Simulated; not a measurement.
At2+, 83 electrons, occupied as [Xe] 4f14 5d8 6s2 6p5 (not the ground configuration). Calculated with a radial shooting solver on a logarithmic mesh with Libxc functionals: non-relativistic Kohn-Sham, TPSS, spin-unpolarised, spherical densities, point nucleus; meta-GGA in the generalised Kohn-Sham scheme; relativity is left out, which matters for an element this heavy.

X-ray form factor f0, the Fourier transform of the density (f0(0) = 83):

sin(theta)/lambda (1/angstrom),f0 (electrons)
0.05,81.884
0.1,78.891
0.15,74.845
0.2,70.557
0.25,66.506
0.3,62.832
0.4,56.377
0.5,50.657
0.6,45.571
0.8,37.414
1,31.235
1.25,25.090
1.5,20.430
2,15.109

Run time: the calculation behind this took 0.16 s on one thread (processor not recorded).
